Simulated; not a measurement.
The mendelevium ion Md30+, 71 electrons, occupied as [Xe] 4f14 5d3.

All-electron calculation, scalar-relativistic Kohn-Sham, BLYP, spin-polarised, spherical densities, finite nucleus; open shells are filled with parallel spins first (spin-orbit coupling, left out, can overturn this in heavy ions); Fermi nuclear charge, rms radius 5.89 fm (estimated from 0.836 A^(1/3) + 0.57 fm). Program: a radial shooting solver on a logarithmic mesh with Libxc functionals.

Energy parts (eV):
total: -958687.97
kinetic: 1180259.31
electron-nucleus: -2411568.05
Hartree: 286942.52
exchange-correlation: -14321.75

Orbitals (lengths in bohr, moments of r in powers of bohr; r(max) is where P^2 peaks):
orbital  occ.  eigenvalue (eV)    r(max)      <r^2>
1s up       1        -147099.6  0.006776  0.0001988
1s down     1        -147099.6  0.006776  0.0001987
2s up       1        -29251.53   0.04154   0.002930
2s down     1        -29250.42   0.04154   0.002930
2p up       3        -23579.24   0.03659   0.002773
2p down     3        -23578.24   0.03659   0.002773
3s up       1        -8237.715    0.1184    0.01880
3s down     1        -8237.213    0.1184    0.01879
3p up       3        -6694.722    0.1236    0.02100
3p down     3        -6694.182    0.1236    0.02100
3d up       5        -5546.918    0.1015    0.01764
3d down     5        -5546.057    0.1015    0.01764
4s up       1        -2817.637    0.2618    0.08433
4s down     1        -2816.593    0.2619    0.08433
4p up       3        -2311.745    0.2842     0.1008
4p down     3        -2310.768    0.2843     0.1007
4d up       5        -1872.100    0.2860     0.1079
4d down     5        -1870.928    0.2860     0.1078
4f up       7        -1433.837    0.2429    0.09938
4f down     7        -1432.637    0.2429    0.09917
5s up       1        -1246.723    0.5210     0.3140
5s down     1        -1241.759    0.5200     0.3129
5p up       3        -1067.544    0.5753     0.3820
5p down     3        -1061.808    0.5743     0.3813
5d up       3        -896.3824    0.6192     0.4488
5d down     0        -890.4431    0.6183     0.4490
6s up       0        -702.7499    0.9234     0.9069
6s down     0        -699.6007    0.9258     0.9166
6p up       0        -623.4232     1.016      1.087
6p down     0        -621.4400     1.020      1.100

The highest occupied level is 5d up at -896.38 eV. Summed over all electrons, <r^2> = 7.868 bohr^2, which gives a Langevin (diamagnetic) susceptibility term of -6.23 x 10^-6 cm^3/mol. The electron density at the nucleus is 1.497e+07 e/bohr^3 (large components only). The spin density at the nucleus is -165.3 e/bohr^3 (1s -4.9, 2s -43.7, 3s 8.1, 4s 33.4, 5s -158.3). The density falls to 0.001 e/bohr^3 at r = 1.44 bohr. Spin moment in Bohr magnetons: 3. For comparison, the ionisation energy in NIST's Atomic Spectra Database is 920 eV (theoretical). In exact Kohn-Sham theory the highest level is minus the ionisation energy, but local and semilocal functionals leave it too shallow, through self-interaction and a potential that decays too fast; potentials with the right tail come closer.

Cost: the run behind this took 0.29 s on one thread (processor not recorded).
